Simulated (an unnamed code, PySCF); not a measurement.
Breaking the C5–H7 bond in CH7BO (SMILES B.CO) (multiplicity 1 held, fragments rigid). Energies count from the point at 1.090 Å.
Geometry at that point (charge 0, multiplicity 1):
```xyz
10

B     -1.28612    -0.28226    -0.59952
H     -1.70876    -0.75201     0.43020
H     -1.57222     0.87009    -0.78464
H     -1.36847    -1.00158    -1.55995
C      0.79499     0.50931     0.81305
O      0.36802    -0.21635    -0.36034
H      0.34598     0.07549     1.70621
H      0.43840     1.52556     0.67830
H      1.88230     0.49120     0.86493
H      0.69924    -1.12255    -0.33303
```

R- and RO- levels are restricted; in cc, def2 and unpolarised 6-31G sets they are followed outwards from rest. Unrestricted levels (U-) break spin symmetry where that is lower. Active spaces are followed from a long bond inwards. Levels need not reach the same state.

Correlated levels freeze the cores. Rows in 3-21G, 6-31G* carry no dispersion term and start afresh at each structure (6-31G* with six Cartesian d functions).

Programs: the unnamed code with Gaussian orbitals; PySCF for 3-21G rows, 6-31G* rows. Values without a source in brackets are computed.

Energies in kJ/mol.

| R (Å) | R-HF/3-21G | U-HF/6-31G* | R-r2SCAN/cc-pVTZ | R-SCS-MP2/cc-pVTZ | CASSCF(2,2)/cc-pVTZ |
|---|---|---|---|---|---|
| 0.872 | 119 | 121 | 120 | 120 | 127 |
| 0.981 | 21 | 22 | 24 | 23 | 27 |
| 1.090 | 0 | 0 | 0 | 0 | 0 |
| 1.199 | 20 | 21 | 15 | 17 | 12 |
| 1.308 | 61 | 63 | 51 | 54 | 45 |
| 1.471 | 140 | 145 | 120 | 127 | 110 |
| 1.635 | 225 | 232 | 193 | 204 | 178 |
| 1.907 | 363 | 323 | 304 | 322 | 276 |
| 2.179 | 487 | 357 | 395 | 417 | 344 |
| 2.506 | 614 | 372 | 478 | 500 | 392 |
| 2.942 | 746 | 378 | 554 | 564 | 419 |
| 3.487 | 865 | 379 | 610 | 582 | 428 |

Doubts at one or more of the structures used: a restricted determinant that unrestricted orbitals would lower (R-HF/3-21G, R-r2SCAN/cc-pVTZ, R-SCS-MP2/cc-pVTZ); a spin-contaminated determinant (U-HF/6-31G*).
